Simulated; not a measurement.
C2H5BO2 can be A, `CBOC=O`, or B, `COBC=O`.

Calculated with an electronic-structure code (gas phase, PBE0-D4/def2-TZVP geometries, no zero-point term in ΔE). CBS: MP2 limit from def2 TZ/QZ plus the TZ coupled-cluster correction, frozen cores. Functionals use def2-TZVPP. B3LYP here is the variant with VWN-RPA as its local correlation; programs differ in this. Each species was taken in one conformer, which may not be the lowest.

(1) Which is lower in electronic energy at CCSD(T)/CBS, and by how much? (An estimate is asked.)

(2) Give E(B) − E(A) in kJ/mol with CCSD(T)/def2-SVP, CCSD(T)/def2-TZVPP, BLYP-D4, MP2/def2-TZVPP, PBE-D4, r2SCAN-D4, B3LYP. (Best estimate.)

(3) Does the order hold for the free energy at 298.15 K (harmonic terms from PBE0-D4)? (Estimate.)

Largest T1 diagnostic: 0.015.

Results:

(1) Computed: A, by 104.5 kJ/mol.

(2) The calculation gave: CCSD(T)/def2-SVP 104.2, CCSD(T)/def2-TZVPP 104.9, BLYP-D4 101.7, MP2/def2-TZVPP 112.5, PBE-D4 110.3, r2SCAN-D4 118.7, B3LYP 104.9. None reverses the order clearly.

(3) The calculation gave: Yes: G(B) − G(A) = +106.1 kJ/mol, for one conformer each. Modes under 60 cm⁻¹, often nearly free rotors, make the harmonic entropy too high.

From BLYP to BHLYP (50 % exact exchange), in def2-TZVPP and without D4, E(B) − E(A) moves by +7.5 kJ/mol. Leaving LDA and LC-ωPBE aside and taking each functional with its dispersion term where it has one, the values, not all of them listed here, spread over 18.2 kJ/mol, from BLYP-D4 to r2SCAN0-D4. LDA lies +11.9 kJ/mol from PBE without D4.

Wall-clock times of runs on species here (10 atoms): BLYP-D4/def2-TZVPP single point (2 runs), 1.8 to 2.9 s each; PBE0-D4/def2-TZVPP single point (2 runs), 2.3 to 3.5 s each; CCSD(T)/def2-SVP single point (2 runs), 4.2 to 6.5 s each; PBE0-D4/def2-TZVP vibrational analysis (2 runs), 1.9 to 2.7 min each. They ran on 2 threads of Arm Neoverse V1 or Intel Xeon Platinum 8488C. The hosts were shared, so the times are rough. The program was a development build.
